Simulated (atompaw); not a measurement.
**PBEsol PAW (atompaw) dataset for At (Z = 85), non-relativistic all-electron reference.**

At (Z = 85), PAW, made with atompaw 4.2.0.5 (PBEsol, non-relativistic). Core [Xe] 4f14 5d10, reference 6s2 6p4.75 (charge +0.25). Waves: 6s (bound): rc 2.45 bohr; 6s channel at 3.05 Ry: rc 2.15 bohr; 6p (bound): rc 2.45 bohr; 6p channel at 2.15 Ry: rc 2.45 bohr; 6d channel at 0.05 Ry: rc 2.35 bohr; 6d channel at 0.6 Ry: rc 2.35 bohr. Local part: bessel scheme, radius 1.85 bohr. Core correction: smooth core density matched at 1.50 bohr. Augmentation charge: sinc compensation charge, radius 2.15 bohr; PAW radius 2.45 bohr; waves and projectors: custom polynom gramschmidtortho.

All-electron outer shells of the reference configuration (PBEsol, non-relativistic, ld1.x):

```json
{"shell": "6s", "level (eV)": "-17.01", "outermost node (bohr)": "1.04", "outermost maximum (bohr)": "1.93"}
{"shell": "6p", "level (eV)": "-8.65", "outermost node (bohr)": "1.12", "outermost maximum (bohr)": "2.24"}
```

Results:

| Quantity | Value |
| --- | --- |
| Cutoffs needed | 10 Ry and 15 Ry (the cutoffs (Ry, on a coarse ladder) from which the occupation-weighted sum of valence levels, in a spherical-Bessel basis at the reference potential, stays within 10 and 1 mRy of its value at 400 Ry) |
| Ghost test | ghost state, extra bound levels that the all-electron valence spectrum of the same l lacks: d at -34.3 eV; a true bound ghost makes a file unfit for plane-wave use (spherical-Bessel basis up to 400 Ry, 20 bohr box) |
| Lowest eigenvalue of the overlap operator | 0.24 (p channel) |
| Overlap eigenvalues printed by atompaw (projector basis) | 0.00728, 0.186, 0.734, 1.8, 2.88, 19.3 |
| Share of each valence orbital outside the PAW sphere | 6s 32 %, 6p 53 % |

Generation and tests took about 0.73 s on one core of a shared server CPU.
